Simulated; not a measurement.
Am V, configuration [Hg] 5f5 6p5 7p1 (not the ground configuration).

All-electron calculation, scalar-relativistic Kohn-Sham, LDA (Slater exchange, Perdew-Wang correlation), spin-unpolarised, spherical densities, finite nucleus; Fermi nuclear charge, rms radius 5.9048 fm. Program: a radial shooting solver on a logarithmic mesh with Libxc functionals.

Energy parts (eV):
| part | energy |
|---|---|
| total | -825781.65 |
| kinetic | 982943.54 |
| electron-nucleus | -2097144.44 |
| Hartree | 301576.58 |
| exchange-correlation | -13157.34 |

Orbitals (lengths in bohr, moments of r in powers of bohr; <r^-3> diverges for s and p1/2; r(max) is where P^2 peaks; r(90%) holds 90 % of the orbital's charge):
| orbital | occ. | eigenvalue (eV) | <r^-3> | r(max) | <1/r> | r(90%) |
|---|---|---|---|---|---|---|
| 1s | 2 | -125360.0 | - | 0.007670 | 129.8 | 0.0242 |
| 2s | 2 | -23776.16 | - | 0.04599 | 30.64 | 0.0855 |
| 2p | 6 | -19557.09 | 54460 | 0.03963 | 25.16 | 0.0840 |
| 3s | 2 | -6103.486 | - | 0.1304 | 11.27 | 0.207 |
| 3p | 6 | -4940.848 | 13370 | 0.1339 | 9.734 | 0.218 |
| 3d | 10 | -3976.477 | 1444 | 0.1096 | 8.999 | 0.206 |
| 4s | 2 | -1620.947 | - | 0.2898 | 4.931 | 0.435 |
| 4p | 6 | -1241.346 | 3580 | 0.3112 | 4.303 | 0.475 |
| 4d | 10 | -875.1818 | 354.4 | 0.3139 | 3.887 | 0.503 |
| 4f | 14 | -493.1650 | 80.37 | 0.2705 | 3.549 | 0.515 |
| 5s | 2 | -404.1885 | - | 0.5962 | 2.256 | 0.882 |
| 5p | 6 | -284.1644 | 888.4 | 0.6638 | 1.938 | 1.00 |
| 5d | 10 | -162.0862 | 73.04 | 0.7453 | 1.622 | 1.19 |
| 5f | 5 | -50.5946 | 8.810 | 0.9329 | 1.121 | 1.81 |
| 6s | 2 | -97.9671 | - | 1.245 | 0.9896 | 1.89 |
| 6p | 5 | -67.1968 | 164.0 | 1.470 | 0.8067 | 2.28 |
| 7p | 1 | -26.7559 | 38.03 | 3.258 | 0.3748 | 4.75 |

The highest occupied level is 7p at -26.756 eV. The density falls to 0.001 e/bohr^3 at r = 4.34 bohr.

Run time: the run behind this took 0.24 s (wall time) on one thread (processor not recorded).
